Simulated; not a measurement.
Total energies of MgMe(vinyl) (C3H6Mg) from the program at PBE-D4/def2-TZVP, gas phase (1 Eh = 27.2114 eV = 2625.5 kJ/mol). The reference geometry is relaxed at PBE-D4/def2-SVP.

```xyz
10

Mg   -0.056   -0.112    0.545
C     0.951   -1.134    2.086
H     2.005   -0.798    2.189
H     0.978   -2.231    1.912
H     0.463   -0.975    3.072
C    -1.045    0.903   -1.004
C    -0.572    0.953   -2.272
H    -2.003    1.445   -0.851
H     0.372    0.462   -2.582
H    -1.092    1.487   -3.094
```

| state | geometry | energy (Eh) |
| --- | --- | --- |
| charge 0 singlet | reference | -317.71141 |
| charge 1 doublet | reference | -317.40736 |
| charge 1 doublet | relaxed at PBE-D4/def2-SVP | -317.41788 |
| free Mg atom (singlet) | – | -199.94297 |
| free C atom (triplet) | – | -37.79597 |
| free H atom (doublet) | – | -0.49962 |

Task: Work out the vertical ionisation energy to the doublet.

Result: E(charge 1 doublet) − E(charge 0 singlet) = -317.40736 − (-317.71141) = 0.30405 Eh = 8.27 eV. For comparison, −ε of the highest occupied level is 5.45 eV at this level, 2.82 eV less.

Task: How much does the charge 1 doublet relax, and what is the adiabatic ionisation energy?

Result: Relaxation: -317.40736 − (-317.41788) = 0.01052 Eh = 0.29 eV. Adiabatic ionisation energy: 0.29353 Eh = 7.99 eV, without zero-point energy. 

Task: What is the binding energy per atom against free atoms?

Result: Atoms: 1 × (-199.94297) + 3 × (-37.79597) + 6 × (-0.49962) = -316.32860 Eh. Binding: -316.32860 − (-317.71141) = 1.38281 Eh = 37.63 eV, or 3.76 eV for each of 10 atoms (no zero-point energy, no counterpoise term).

Time and hardware: 3 timed runs behind this (PBE-D4/def2-TZVP single point; inputs of 10 atoms) needed 1.1 to 2 s of wall time each, on 4 threads of Arm Neoverse V1. Launch command: `dft run in.yaml --threads 4 --pin off --events-out ev --progress --plain --max-ram 3916MiB`. The hosts were shared, so the times are rough. The program was a development build.
